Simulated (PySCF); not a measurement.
## Basis-set dependence of population analyses: `C[SiH2][AsH]C`

C2H9AsSi.
Bonds: C1–Si2, Si2–As3, As3–C4. Hydrogens: H5, H6, H7 on C1; H8, H9 on Si2; H10 on As3; H11, H12, H13 on C4.

PBE0 throughout (PySCF), one geometry, spherical d and f functions. The structure is a single PBE0-D3(BJ)/def2-SVP conformer in the gas phase; no vibrational or solvent corrections. The calculation is non-relativistic, for arsenic too. Atoms taken as equivalent share a column and are averaged. The first 7 of 8 kinds of atom are listed.

Mulliken charges (e):

| basis | functions | C1 | Si2 | As3 | C4 | H5/H6/H7 | H8/H9 | H10 |
| --- | --- | --- | --- | --- | --- | --- | --- | --- |
| STO-3G | 46 | -0.393 | +0.474 | +0.122 | -0.349 | +0.074 | -0.119 | -0.072 |
| pcSseg-0 | 74 | -1.152 | +0.532 | +0.033 | -1.015 | +0.265 | -0.029 | +0.059 |
| 6-31G | 76 | -0.812 | +0.457 | +0.199 | -0.779 | +0.199 | -0.099 | -0.056 |
| 6-31G* | 96 | -0.765 | +0.377 | -0.049 | -0.665 | +0.202 | -0.066 | +0.032 |
| cc-pVDZ | 118 | -0.263 | +0.177 | +0.007 | -0.280 | +0.071 | -0.041 | -0.004 |
| def2-SVP | 123 | -0.357 | +0.317 | -0.036 | -0.283 | +0.082 | -0.061 | -0.012 |
| aug-cc-pVDZ | 190 | +0.416 | -0.184 | -0.077 | +0.335 | -0.240 | +0.296 | +0.316 |
| def2-TZVP | 201 | -0.490 | +0.128 | -0.049 | -0.463 | +0.144 | -0.024 | +0.046 |
| cc-pVTZ | 263 | -0.390 | +0.161 | +0.029 | -0.391 | +0.112 | -0.031 | -0.023 |
| pcSseg-2 | 304 | -0.289 | +0.546 | -0.209 | -0.114 | +0.057 | -0.129 | -0.003 |

IAO charges (e):

```csv
basis,functions,C1,Si2,As3,C4,H5/H6/H7,H8/H9,H10
STO-3G,46,-0.645,+0.527,+0.242,-0.589,+0.131,-0.117,-0.084
pcSseg-0,74,-0.693,+0.397,+0.098,-0.609,+0.163,-0.072,-0.016
6-31G,76,-0.691,+0.404,+0.118,-0.613,+0.163,-0.078,-0.032
6-31G*,96,-0.697,+0.534,+0.078,-0.581,+0.156,-0.113,-0.028
cc-pVDZ,118,-0.696,+0.528,+0.095,-0.587,+0.155,-0.112,-0.031
def2-SVP,123,-0.690,+0.542,+0.095,-0.578,+0.152,-0.117,-0.033
aug-cc-pVDZ,190,-0.709,+0.532,+0.090,-0.598,+0.159,-0.112,-0.029
def2-TZVP,201,-0.723,+0.565,+0.094,-0.606,+0.160,-0.122,-0.032
cc-pVTZ,263,-0.721,+0.552,+0.095,-0.607,+0.160,-0.118,-0.032
pcSseg-2,304,-0.723,+0.564,+0.091,-0.606,+0.160,-0.121,-0.031
```

Some averages cover members that differ in this geometry, most widely: H5/H6/H7, Mulliken in aug-cc-pVDZ -0.321 to -0.199; H8/H9, Mulliken in aug-cc-pVDZ +0.251 to +0.341 e.

Task: Which scheme is steadiest as the basis changes?

Result: Largest range over the bases for any column: IAO 0.17 e, Mulliken 1.57 e. IAO charges move least and Mulliken charges most, counted in e. Without the minimal STO-3G basis the ranges are IAO 0.17, Mulliken 1.57 e.

Task: How much do the charges still move between the two largest bases, cc-pVTZ and pcSseg-2?

Result: At most, over all atoms: Mulliken 0.385 e, IAO 0.011 e.

Task: What do the same runs give for the total energy, the frontier levels and the dipole moment?

Result: 
```json
{"basis": "STO-3G", "energy (Eh)": "-2577.0314", "HOMO (eV)": "-4.22", "LUMO (eV)": "5.42", "μ (D)": "1.09"}
{"basis": "pcSseg-0", "energy (Eh)": "-2603.4331", "HOMO (eV)": "-6.96", "LUMO (eV)": "0.62", "μ (D)": "1.25"}
{"basis": "6-31G", "energy (Eh)": "-2606.0760", "HOMO (eV)": "-6.73", "LUMO (eV)": "0.62", "μ (D)": "1.41"}
{"basis": "6-31G*", "energy (Eh)": "-2606.1968", "HOMO (eV)": "-6.74", "LUMO (eV)": "0.67", "μ (D)": "1.37"}
{"basis": "cc-pVDZ", "energy (Eh)": "-2606.4785", "HOMO (eV)": "-6.77", "LUMO (eV)": "0.59", "μ (D)": "1.20"}
{"basis": "def2-SVP", "energy (Eh)": "-2606.0852", "HOMO (eV)": "-6.82", "LUMO (eV)": "0.56", "μ (D)": "1.19"}
{"basis": "aug-cc-pVDZ", "energy (Eh)": "-2606.4864", "HOMO (eV)": "-6.85", "LUMO (eV)": "-0.32", "μ (D)": "1.18"}
{"basis": "def2-TZVP", "energy (Eh)": "-2606.5501", "HOMO (eV)": "-6.84", "LUMO (eV)": "0.25", "μ (D)": "1.18"}
{"basis": "cc-pVTZ", "energy (Eh)": "-2606.5935", "HOMO (eV)": "-6.85", "LUMO (eV)": "0.24", "μ (D)": "1.21"}
{"basis": "pcSseg-2", "energy (Eh)": "-2606.6005", "HOMO (eV)": "-6.87", "LUMO (eV)": "-0.01", "μ (D)": "1.19"}
```

The dipole is fixed by the density alone, so its range of 0.32 D shows that the density itself changes with the basis, not only its division among atoms.

Run times: 10 timed runs behind this (inputs of 13 atoms) took 2 to 89 s of wall time each (median 21 s), on one thread of AMD EPYC 9R45 or Arm Neoverse N1. For example: PBE0/STO-3G NMR shielding, 2 s; PBE0/pcSseg-0 NMR shielding, 11 s; PBE0/def2-SVP NMR shielding, 20 s; PBE0/cc-pVDZ NMR shielding, 22 s; PBE0/def2-TZVP NMR shielding, 45 s; PBE0/pcSseg-2 NMR shielding, 89 s. Each time covers all that its run computed. The hosts were shared with other jobs.
